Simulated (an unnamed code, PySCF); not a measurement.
Molecule: C$_{3}$H$_{7}$F, charge 0, multiplicity 1. 
Coordinates optimised at B3LYP-D3(BJ)/def2-TZVP (unnamed code):
```
C
H 1 1.0935
H 1 1.0951 2 106.65
C 1 1.5122 2 108.61 3 -115.47
H 4 1.0922 1 111.64 2 58.60
H 4 1.0936 5 109.20 1 -123.78
F 4 1.4010 5 107.07 6 -115.46
C 1 1.5260 2 110.34 3 119.82
H 8 1.0902 1 110.82 2 62.56
H 8 1.0909 9 108.05 1 121.89
H 8 1.0927 9 107.88 10 116.36
```
Charge 0, spin multiplicity 1.

Total electronic energies in hartree. Valence correlation only, unless marked. Spin-orbit coupling is left out. Non-relativistic. CBS marks a two-point X^-3 extrapolation of the correlation energy; Hartree-Fock from the larger set. [CCSD(T)-MP2]/basis is that difference in the basis named.

| level | program | energy (Eh) |
|---|---|---|
| HF/STO-3G | unnamed code | -214.33152 |
| HF/6-31G | unnamed code | -217.04032 |
| HF/cc-pVTZ | unnamed code | -217.19709 |
| RI-HF/cc-pVQZ | unnamed code | -217.21305 |
| SVWN5/def2-TZVPD | PySCF | -216.69804 |
| PBE/def2-TZVPD | unnamed code | -218.19593 |
| revPBE-D4/def2-TZVPD | unnamed code + dftd4 | -218.41110 |
| B97M-V/def2-TZVPD | unnamed code | -218.42603 |
| HSE06/def2-TZVPD | unnamed code | -218.20702 |
| CAM-B3LYP-D4/def2-TZVPD | unnamed code + dftd4 | -218.37587 |
| LC-wPBE/def2-TZVPD | unnamed code | -218.34083 |
| B2GP-PLYP/def2-TZVPD | unnamed code | -218.24937 |
| MP2/aug-cc-pVDZ | unnamed code | -217.79669 |
| MP2/cc-pVDZ | unnamed code | -217.74624 |
| MP2/cc-pwCVTZ | unnamed code | -217.99255 |
| RI-MP2/cc-pVQZ | unnamed code | -218.05086 |
| RI-MP2/CBS(cc-pVTZ,cc-pVQZ) | unnamed code | -218.0923 |
| SCS-MP2/6-31G | unnamed code | -217.43665 |
| SCS-MP2/cc-pVDZ | unnamed code | -217.74282 |
| CCSD(T)/6-31G | unnamed code | -217.48188 |
| CCSD(T)/6-31G* | unnamed code | -217.73154 |
| RI-MP2/CBS(cc-pVTZ,cc-pVQZ)+[CCSD(T)-MP2]/cc-pVDZ | unnamed code | -218.1563 |
| RI-MP2/CBS(aug-cc-pVTZ,aug-cc-pVQZ)+[CCSD(T)-MP2]/aug-cc-pVTZ | unnamed code | -218.1596 |

Totals of different functionals don't rank their quality; only differences between species are comparable.
